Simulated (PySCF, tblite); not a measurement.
**Complex of selenium difluoride and dinitrogen**

A gas-phase complex of selenium difluoride and dinitrogen; neutral, singlet. The structure comes from a short search (6 tight-binding starts) and was relaxed by PBE0-D3(BJ)/def2-SVPD; another way of binding may lie lower. Frequencies by PBE0-D3(BJ)/def2-SVPD show no clear imaginary mode.

Parts: 1 = selenium difluoride (F[Se]F), atoms 1–3; 2 = dinitrogen (N#N), atoms 4–5.

| atom | part | x (Å) | y (Å) | z (Å) |
| --- | --- | --- | --- | --- |
| F1 | 1 | -0.244 | 0.813 | -1.072 |
| Se2 | 1 | -0.445 | -0.679 | -0.163 |
| F3 | 1 | 0.447 | -0.149 | 1.253 |
| N4 | 2 | -0.671 | -3.087 | 1.485 |
| N5 | 2 | -0.772 | -3.960 | 2.141 |

Contacts between parts, classed by geometry: F1–Se2···N4 2.927 Å (chalcogen bond, 176°).

Interaction energies are complex less parts, with the parts frozen as they stand in it; counterpoise-corrected, in kcal/mol (PySCF).

Problem. Give the interaction energy at each level run.

Solution. 
```csv
level,interaction,superposition error removed
wB97M-D3(BJ)/def2-TZVPD,-1.54,-0.15
PBE0-D3(BJ)/def2-TZVPD,-1.92,-0.15
RI-MP2/aug-cc-pVTZ,-1.92,-1.03
```

Problem. What holds them together? Decompose the wB97M-D3(BJ)/def2-TZVPD energy: frozen parts, their antisymmetrised product, then relaxation.

Solution. electrostatic -3.5, Pauli repulsion +4.9, orbital relaxation -2.2, dispersion correction -0.9 kcal/mol, which sum to the value before the counterpoise correction; the Pauli term holds the exchange-correlation of the frozen density too. Of the attraction, 54 % is electrostatic, 33 % is orbital relaxation, 13 % is dispersion correction.

The parts were also relaxed and run alone, at the levels used for the complex: shieldings by PBE0/pcSseg-2.

Problem. What does binding change?

Solution. 
| property | alone | in the complex | change |
| --- | --- | --- | --- |
| F1–Se2 bond (Å) | 1.754 | 1.758 | +0.004 |
| shielding of Se2 (ppm) | -2032.9 | -1806.8 | +226.1 |
| shielding of N4 (ppm) | -93.8 | -86.6 | +7.2 |
| shielding of F1 (ppm) | 382.7 | 344.9 | -37.8 |

Shieldings and excitations lack spin-orbit coupling, which matters at and next to atoms heavier than Zn.

The 5 runs behind this took 7.7 min in all, one thread each of Intel Xeon Platinum 8175M on a shared host, launched as `OMP_NUM_THREADS=1 python cluster_run.py task.json out`.
